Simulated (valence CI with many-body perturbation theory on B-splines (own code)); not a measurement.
E1 transitions of At⁷⁹⁺

Computed by valence CI with perturbative core correlation (CI+MBPT): four valence electrons over a frozen Dirac-Fock core [He], radial functions for each j: 11 s, 11 p, 10 d, 8 f, 5 g, 2 h, with the one-electron correlation potential Σ1, the two-electron term Σ2, the three-electron term Σ3, Breit, model QED; selected CI, second order for the rest, scaled by the run's own slope (own B-spline code, finite nucleus).

No measured spectrum was set against this ion. As an estimate, large intervals hold to a few tenths of a per cent, small ones and those within an open d or f shell to about a per cent. Among the levels kept, up to 1100 cm⁻¹ of a level comes from second order outside the variational space, and about a tenth of that is noise between levels of different J, which matters for small intervals.

Lines 201 to 250 of 600 in falling wavelength, among levels below 170100 × 10³ cm⁻¹, chosen from the strongest by gf and those to the six lowest levels. Wavelengths and rates use the calculated energies. Electric multipoles are in the length gauge, E1 and E2 with the static RPA response of the core. Weak lines are less certain than strong ones. Lines between different terms over intervals too small for the method are left out, as are lines whose strength nearly cancels. The highest levels of a list are the least certain.

Levels are named by their leading jj configuration (3d3/2^4 stands for four electrons in 3d with j = 3/2), which in mixed levels can hold well under half, so a name can repeat and another be missing. Letters in brackets count levels of one name in rising energy.

```csv
λ vac (nm),Upper,Lower,A (s⁻¹),S (a.u.) with core polarisation,S without
0.3907,(2s 2p1/2 2p3/2 3d3/2) J=1 [d],(2s^2 2p1/2 3d3/2) J=1,4.32e+13,3.82e-03,3.82e-03
0.3906,(2s 2p1/2 2p3/2 3p1/2) J=0,(2s^2 2p1/2 3p1/2) J=1,5.35e+13,1.58e-03,1.58e-03
0.3906,(2s 2p1/2 2p3/2 3p1/2) J=1 [b],(2s^2 2p1/2 3p1/2) J=1,5.21e+13,4.59e-03,4.60e-03
0.3905,(2s 2p1/2 2p3/2 3s) J=0,(2s^2 2p1/2 3s) J=1,5.32e+13,1.56e-03,1.57e-03
0.3905,(2s 2p1/2 2p3/2 3d3/2) J=3 [c],(2s^2 2p1/2 3d3/2) J=2,4.31e+13,8.87e-03,8.88e-03
0.3905,(2s 2p1/2 2p3/2 3s) J=1 [b],(2s^2 2p1/2 3s) J=1,4.06e+13,3.58e-03,3.59e-03
0.3905,(2p1/2^2 2p3/2 3d3/2) J=2,(2s 2p1/2^2 3d3/2) J=2,1.89e+13,2.78e-03,2.78e-03
0.3903,(2p1/2 2p3/2^3) J=1,(2s 2p1/2 2p3/2^2) J=0,1.24e+13,1.09e-03,1.09e-03
0.3903,(2s 2p1/2 2p3/2 3p1/2) J=2 [c],(2s^2 2p1/2 3p1/2) J=1,4.78e+13,7.02e-03,7.03e-03
0.3902,(2s 2p1/2 2p3/2 3p1/2) J=1 [c],(2s^2 2p1/2 3p1/2) J=0,5.02e+13,4.42e-03,4.43e-03
0.3901,(2s 2p1/2 2p3/2 3d5/2) J=2 [c],(2s^2 2p1/2 3d5/2) J=3,8.79e+12,1.29e-03,1.29e-03
0.3900,(2s 2p1/2 2p3/2 3d5/2) J=3 [d],(2s^2 2p1/2 3d5/2) J=3,4.77e+13,9.77e-03,9.78e-03
0.3900,(2s 2p1/2 2p3/2 3s) J=1 [b],(2s^2 2p1/2 3s) J=0,1.00e+13,8.80e-04,8.81e-04
0.3899,(2s 2p1/2 2p3/2 3p3/2) J=0 [b],(2s^2 2p1/2 3p3/2) J=1,5.16e+13,1.51e-03,1.51e-03
0.3898,(2s 2p1/2 2p3/2 3d3/2) J=1 [c],(2s^2 2p1/2 3d3/2) J=2,4.67e+13,4.09e-03,4.10e-03
0.3898,(2p1/2^2 2p3/2 3d3/2) J=2,(2s 2p1/2^2 3d3/2) J=1,1.71e+13,2.50e-03,2.51e-03
0.3897,(2p1/2 2p3/2^2 3p1/2) J=1 [b],(2s 2p1/2 2p3/2 3p1/2) J=2 [c],4.36e+13,3.82e-03,3.83e-03
0.3896,(2p1/2 2p3/2^2 3s) J=1 [b],(2s 2p1/2 2p3/2 3s) J=2 [c],4.30e+13,3.77e-03,3.77e-03
0.3896,(2p1/2 2p3/2^2 3s) J=0,(2s 2p1/2 2p3/2 3s) J=1 [c],5.87e+13,1.71e-03,1.71e-03
0.3895,(2p1/2^2 2p3/2 3p1/2) J=1,(2s 2p1/2^2 3p1/2) J=0,2.49e+13,2.18e-03,2.18e-03
0.3895,(2p1/2^2 2p3/2 3d5/2) J=3,(2s 2p1/2^2 3d5/2) J=2,1.48e+13,3.03e-03,3.03e-03
0.3894,(2s 2p1/2 2p3/2 3d5/2) J=2 [c],(2s^2 2p1/2 3d5/2) J=2,3.94e+13,5.75e-03,5.76e-03
0.3894,(2p1/2 2p3/2^2 3p1/2) J=1 [b],(2s 2p1/2 2p3/2 3p1/2) J=1 [b],2.58e+13,2.26e-03,2.26e-03
0.3894,(2p1/2^2 2p3/2 3d3/2) J=3,(2s 2p1/2^2 3d3/2) J=2,3.25e+13,6.62e-03,6.63e-03
0.3894,(2s 2p1/2 2p3/2 3d5/2) J=2 [d],(2s^2 2p1/2 3d5/2) J=3,4.33e+13,6.31e-03,6.32e-03
0.3893,(2p1/2^2 2p3/2 3p1/2) J=1,(2s 2p1/2^2 3p1/2) J=1,1.26e+13,1.10e-03,1.11e-03
0.3893,(2s 2p1/2 2p3/2 3s) J=1 [c],(2s^2 2p1/2 3s) J=1,1.12e+13,9.82e-04,9.83e-04
0.3893,(2p1/2^2 2p3/2 3d5/2) J=2,(2s 2p1/2^2 3d5/2) J=3,8.54e+12,1.24e-03,1.25e-03
0.3893,(2s 2p1/2 2p3/2 3p3/2) J=2 [d],(2s^2 2p1/2 3p3/2) J=2,4.45e+13,6.48e-03,6.49e-03
0.3893,(2p1/2^2 2p3/2 3p1/2) J=2,(2s 2p1/2^2 3p1/2) J=1,3.68e+13,5.35e-03,5.36e-03
0.3893,(2s 2p1/2 2p3/2 3d3/2) J=0 [b],(2s^2 2p1/2 3d3/2) J=1,5.14e+13,1.50e-03,1.50e-03
0.3892,(2p1/2 2p3/2^2 3p1/2) J=0,(2s 2p1/2 2p3/2 3p1/2) J=1 [c],7.88e+13,2.29e-03,2.30e-03
0.3892,(2s 2p1/2 2p3/2 3d5/2) J=1 [c],(2s^2 2p1/2 3d5/2) J=2,4.80e+13,4.19e-03,4.20e-03
0.3892,(2s 2p1/2 2p3/2 3p3/2) J=1 [c],(2s^2 2p1/2 3p3/2) J=1,3.36e+13,2.93e-03,2.93e-03
0.3892,(2p1/2 2p3/2^2 3s) J=3,(2s 2p1/2 2p3/2 3s) J=2 [b],7.41e+12,1.51e-03,1.51e-03
0.3891,(2s 2p1/2 2p3/2 3p3/2) J=1 [c],(2s^2 2p1/2 3p3/2) J=2,1.57e+13,1.37e-03,1.37e-03
0.3891,(2s 2p1/2 2p3/2 3s) J=2 [c],(2s^2 2p1/2 3s) J=1,4.64e+13,6.75e-03,6.75e-03
0.3889,(2s 2p3/2^2 3s) J=1 [b],(2s^2 2p3/2 3s) J=1,6.69e+13,5.83e-03,5.83e-03
0.3889,(2p1/2 2p3/2^2 3p1/2) J=2 [a],(2s 2p1/2 2p3/2 3p1/2) J=3,6.24e+12,9.06e-04,9.07e-04
0.3889,(2s 2p1/2 2p3/2 3s) J=1 [c],(2s^2 2p1/2 3s) J=0,3.79e+13,3.30e-03,3.30e-03
0.3887,(2s 2p1/2 2p3/2 3d5/2) J=2 [d],(2s^2 2p1/2 3d5/2) J=2,7.18e+12,1.04e-03,1.04e-03
0.3886,(2s 2p3/2^2 3s) J=1 [a],(2s^2 2p3/2 3s) J=2,3.57e+13,3.11e-03,3.11e-03
0.3885,(2s 2p3/2^2 3p1/2) J=1 [a],(2s^2 2p3/2 3p1/2) J=2,1.30e+13,1.13e-03,1.13e-03
0.3884,(2s 2p3/2^2 3p1/2) J=1 [b],(2s^2 2p3/2 3p1/2) J=2,3.41e+13,2.96e-03,2.96e-03
0.3883,(2s 2p3/2^2 3p1/2) J=1 [a],(2s^2 2p3/2 3p1/2) J=1,6.43e+13,5.57e-03,5.58e-03
0.3883,(2s 2p3/2^2 3p1/2) J=2 [b],(2s^2 2p3/2 3p1/2) J=2,6.89e+13,9.96e-03,9.97e-03
0.3883,(2s 2p1/2 2p3/2^2) J=0,(2s^2 2p1/2 2p3/2) J=1,3.96e+13,1.14e-03,1.15e-03
0.3882,(2s 2p3/2^2 3p1/2) J=0,(2s^2 2p3/2 3p1/2) J=1,3.96e+13,1.14e-03,1.14e-03
0.3882,(2s 2p1/2 2p3/2 3p3/2) J=1 [d],(2s^2 2p1/2 3p3/2) J=1,1.42e+13,1.23e-03,1.23e-03
0.3882,(2p1/2 2p3/2^2 3s) J=1 [b],(2s 2p1/2 2p3/2 3s) J=1 [b],2.05e+13,1.78e-03,1.78e-03
```

Timing: the calculation behind this took 1.8 min of wall time on one thread of Arm Neoverse V1. The host was shared with other jobs.
